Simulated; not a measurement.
The gradient vanishes at this geometry of Al2H2O3.

```xyz
7

O     -2.1784    -0.3058    -0.8067
Al    -0.6200    -0.1043    -0.2374
Al     1.6407     0.0608     0.5317
O      0.8513     0.4718    -0.9632
O      0.1676    -0.5130     1.2580
H     -2.9750     0.2183    -0.8170
H      3.1137     0.1722     1.0345
```
Charge 0, spin multiplicity 1.

Task: Minimum or saddle, according to B3LYP (VWN5)/def2-TZVP, restricted?

Result: First-order saddle, 304i cm⁻¹. Modes (cm⁻¹): 304i, 143, 216, 334, 419, 472 (the lowest ones). The lowest imaginary mode moves mainly H6. Stepping along it and relaxing lowers the energy by 1.82 kcal/mol: the bonds are kept (that point against this one: sorted bond angles differing by up to 10°; H–O–Al–O torsions 0/180° against 93°), and the point group is then Cs (minimum).
